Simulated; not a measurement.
Dy12+, 54 electrons, occupied as [Kr] 4d10 4f6 5s2 (the NIST ground configuration). All-electron calculation, scalar-relativistic Kohn-Sham, exchange-only LDA, spin-polarised, spherical densities, point nucleus; open shells are filled with parallel spins first (spin-orbit coupling, left out, can overturn this in heavy ions). Program: a radial shooting solver on a logarithmic mesh with Libxc functionals.

Unscreened Slater integrals over Kohn-Sham orbitals (cm^-1). They are taken over the spin-up orbitals.

integral    value
F0(4f,4f)  304870
F2(4f,4f)  152270
F4(4f,4f)   97129
F6(4f,4f)   70349
F0(4f,5s)  210000
G3(4f,5s)   32519
F0(4f,4d)  317480
F2(4f,4d)  157520
F4(4f,4d)  101900
G1(4f,4d)  183310
G3(4f,4d)  117600
G5(4f,4d)   83865
F0(4f,4p)  326740
F2(4f,4p)  163790
G2(4f,4p)  142890
G4(4f,4p)   99698
F0(5s,5s)  178280
F0(5s,4d)  214530
G2(5s,4d)   24894
F0(5s,4p)  216890
G1(5s,4p)   19068
F0(4d,4d)  334360
F2(4d,4d)  170530
F4(4d,4d)  114510
F0(4d,4p)  344390
F2(4d,4p)  177080
G1(4d,4p)  224630
G3(4d,4p)  141140
F0(4p,4p)  355820
F2(4p,4p)  186460

Derived for the open shells (J is the average intra-shell exchange parameter used in DFT+U). 4f: F4/F2 = 0.638, F6/F2 = 0.462, J = (286 F2 + 195 F4 + 250 F6)/6435 = 12440 cm^-1.

Timing: the run behind this took 0.25 s of wall time on one thread (processor not recorded).
